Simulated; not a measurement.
`CC(=N)[SeH]` + `NCF` → `NC(F)[SeH]` + `CC=N`  (formal exchange of groups at the Se–C bond)

Calculated with an electronic-structure code (gas phase, PBE0-D4/def2-TZVP geometries, no zero-point term in ΔE). CCSD(T)/CBS is the MP2 limit (def2-TZVPP, def2-QZVPP) plus CCSD(T) − MP2 in def2-TZVPP, frozen cores. DFT in def2-TZVPP. For Se outer-core shells are correlated without core-valence functions, which leaves a few kJ/mol of doubt a bond. Scalar relativity is left out up to krypton. Each species was taken in one conformer, which may not be the lowest.

`CC(=N)[SeH]`:

Cartesian coordinates in Å:
```
C 0.221 1.021 -0.047
C -0.076 -0.411 -0.341
N -0.129 -0.845 -1.520
Se -0.372 -1.555 1.197
H 1.122 1.108 0.565
H -0.602 1.478 0.507
H 0.367 1.552 -0.987
H -0.341 -1.839 -1.585
H -0.189 -0.509 2.210
```

`NCF`:

```xyz
7

N     0.556    0.699    0.002
C    -0.424   -0.283    0.205
F    -0.369   -1.337   -0.723
H     1.495    0.343    0.105
H     0.464    1.166   -0.889
H    -0.302   -0.740    1.189
H    -1.421    0.152    0.111
```

`NC(F)[SeH]`:

```xyz
8

N    -0.223    0.168   -1.262
C    -0.366   -0.039    0.118
F    -0.937   -1.262    0.359
Se    1.376    0.016    1.073
H    -0.245    1.140   -1.526
H     0.566   -0.310   -1.674
H    -1.014    0.724    0.547
H     0.842   -0.436    2.364
```

`CC=N`:

Z-matrix (Å, degrees):
```
C
C 1 1.493
H 1 1.092 2 111.6
H 1 1.094 2 110.3 3 -121.2
H 1 1.094 2 110.3 3 121.2
N 2 1.263 1 127.9 3 0.0
H 2 1.095 1 115.5 3 -180.0
H 6 1.023 2 110.6 1 0.0
```

```csv
species,PBE-QIDH energy (Eh)
`CC(=N)[SeH]`,-2534.78061
`NCF`,-194.95867
`NC(F)[SeH]`,-2595.90330
`CC=N`,-133.81998
```

(1) Work out ΔE.

(2) What do rigid-rotor, harmonic-oscillator terms from PBE0-D4/def2-TZVP frequencies (298.15 K, 1 bar) make of the CCSD(T)/CBS value? (Best estimate.)

Largest T1 diagnostic among the species: 0.012.

Results:

(1) ΔE = (-2595.90330) + (-133.81998) − (-2534.78061) − (-194.95867) = 0.01600 Eh = +10.0 kcal/mol. CCSD(T)/CBS gives +9.6 kcal/mol.

(2) Computed: ΔZPE = -0.8 kcal/mol, ΔH = +8.9 kcal/mol, ΔS = 4 J/(mol·K), ΔG = +8.7 kcal/mol.

Leaving LDA and LC-ωPBE aside and taking each functional with its dispersion term where it has one, the values, not all of them listed here, spread over 1.6 kcal/mol, from ωB97M-V to revPBE-D4. In def2-TZVPP, CCSD(T) changes the Hartree–Fock value by +1.2 kcal/mol (the triples alone add +0.4 kcal/mol) and MP2 changes it by +2.6 kcal/mol.

Wall-clock times of runs on species here (7 to 9 atoms): revPBE-D4/def2-TZVPP single point (4 runs), 0.85 to 1.4 s each; PBE0-D4/def2-TZVPP single point (4 runs), 1.1 to 2.2 s each; B97M-V/def2-TZVPP single point (4 runs), 2.7 to 7 s each; wB97M-V/def2-TZVPP single point (4 runs), 3.6 to 8 s each; PBE0-D4/def2-TZVP relaxation (4 runs), 8 to 25 s each; PBE0-D4/def2-TZVP vibrational analysis (4 runs), 29 to 84 s each. They ran on 2 to 4 threads of Arm Neoverse V2 or Intel Xeon Platinum 8581C (where recorded). Some hosts were shared with other jobs. The program was a development build.
